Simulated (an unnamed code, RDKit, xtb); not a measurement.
System: ethylsilane, C2H8Si (charge 0, singlet). SMILES: CC[SiH3]

Atoms: C1, C2, Si3, H4, H5, H6, H7, H8, H9, H10, H11. Bonds: C1-C2, C1-H4, C1-H5, C1-H6, C2-Si3, C2-H7, C2-H8, Si3-H9, Si3-H10, Si3-H11.

Optimised bond lengths (Å) and angles (degrees) at several levels: MMFF94 with RDKit; UFF with RDKit; GFN2-xTB with xtb; SVWN5/def2-TZVP with the unnamed code; PBE/def2-TZVP with the unnamed code; wB97X-V/def2-TZVP with the unnamed code; MP2/def2-TZVP with the unnamed code.

```tsv
coordinate	MMFF94	UFF	GFN2-xTB	SVWN5/def2-TZVP	PBE/def2-TZVP	wB97X-V/def2-TZVP	MP2/def2-TZVP
C1-C2	1.523	1.523	1.525	1.515	1.535	1.534	1.532
C1-H4	1.095	1.110	1.089	1.102	1.100	1.094	1.091
C2-Si3	1.866	1.873	1.902	1.864	1.890	1.878	1.878
C2-H7	1.096	1.110	1.092	1.105	1.103	1.097	1.094
Si3-H9	1.485	1.470	1.465	1.499	1.498	1.488	1.482
Si3-H11	1.485	1.470	1.464	1.497	1.498	1.487	1.481
C2-C1-H4	110.1	109.5	111.0	112.2	111.5	111.5	111.6
C2-C1-H5	111.4	110.4	110.7	111.4	111.5	111.3	111.3
H4-C1-H5	107.9	108.6	108.1	107.3	107.4	107.6	107.5
H5-C1-H6	108.0	109.4	108.1	106.9	107.3	107.4	107.4
C1-C2-Si3	115.6	110.9	113.0	112.2	113.8	113.2	112.8
```
